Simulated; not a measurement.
C2H9BFN, singlet, at a GFN2-xTB geometry; CASSCF(4,3)/6-31G.

Here is a job for the program.
Input:
```yaml
crystal:
  periodic: [false, false, false]
  atoms:
    - {symbol: B, position_ang: [-0.52508682, -0.63786735, -0.91882426]}
    - {symbol: H, position_ang: [0.41702582, -1.21565550, -1.36102143]}
    - {symbol: H, position_ang: [-1.48037935, -1.29948039, -0.64959022]}
    - {symbol: F, position_ang: [-0.87415275, 0.46577521, -1.69088674]}
    - {symbol: C, position_ang: [1.13167290, 0.92302049, 0.29676414]}
    - {symbol: N, position_ang: [-0.04017200, 0.07778266, 0.50528663]}
    - {symbol: C, position_ang: [0.15945017, -0.87548773, 1.58779341]}
    - {symbol: H, position_ang: [1.37039641, 1.50414792, 1.19089928]}
    - {symbol: H, position_ang: [1.97996298, 0.29153564, 0.03887410]}
    - {symbol: H, position_ang: [0.93612569, 1.59421423, -0.53629938]}
    - {symbol: H, position_ang: [-0.83283870, 0.67944700, 0.72089085]}
    - {symbol: H, position_ang: [0.42975987, -0.37204818, 2.51952463]}
    - {symbol: H, position_ang: [0.95695559, -1.56152920, 1.30694923]}
    - {symbol: H, position_ang: [-0.74973389, -1.45294692, 1.73752316]}
basis:
  gaussian:
    orbitals: 6-31G
hamiltonian:
  xc: hf
magnetization: {spin_polarized: false}
correlation: {active_space: {window: {electrons: 4, orbitals: 3}}}
```

Q: What does the program print? Leave out banner, timings and long lists.

A: 
```
Functional definition: HF
875 factors; integrals over basis functions are off by at most 1.8e-4 eV
mean field evaluation 1: about -7059.1871 eV, gradient 3.0e1 eV
mean field evaluation 2: about -7059.1859 eV, gradient 3.0e1 eV
mean field evaluation 4: about -7061.3786 eV, gradient 3.3e0 eV
mean field evaluation 8: about -7061.4057 eV, gradient 1.3e-1 eV
mean field -7061.40577661 eV, -259.5018758977 hartree, gradient 2.4e-6 eV, S^2 0.000000; 0 other end points of the search recorded, 0 dependent functions left out
reference -7061.40577661 eV, -259.5018758977 hartree; 21, 21 occupied and 42, 42 virtual orbitals, 875 factors
state -7061.89611285 eV, -259.5198954223 hartree
Total energy: -7061.89611285 eV, -259.5198954223 hartree
```
